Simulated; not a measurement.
Correlation energies from several functionals, in hartree. Species: Tc2+ [Kr] 4d5; Re+ [Xe] 4f14 5d5 6s1; Be2+ [He]; Ra+ [Rn] 7s1. All-electron calculation, non-relativistic Kohn-Sham, exchange-only PBE, spin-polarised, spherical densities, point nucleus. Program: a radial shooting solver on a logarithmic mesh with Libxc functionals. Every spin shell is full or empty, so the densities are truly spherical. Functionals are evaluated on that one density, not self-consistently.

functional     Tc2+      Re+       Be2+      Ra+
PW92        -3.8575  -7.6066   -0.15001  -9.1456
VWN5        -3.8754  -7.6389   -0.15080  -9.1818
PBE         -2.1047  -4.4425  -0.045480  -5.4029
PBEsol      -2.3919  -4.9806  -0.058058  -6.0428
LYP         -2.0249  -3.9409  -0.049265  -4.7311
P86         -2.3835  -4.9915  -0.047927  -6.0762
OP (B88)    -1.9589  -3.8537  -0.065700  -4.6411
TPSS        -2.1049  -4.4347  -0.046532  -5.3988
revTPSS     -2.1308  -4.4718  -0.049050  -5.4435
SCAN        -2.0973  -4.4927  -0.041489  -5.4374

Run times: 4 timed runs behind this took 0.07 to 0.33 s of wall time each, on one thread (processor not recorded).
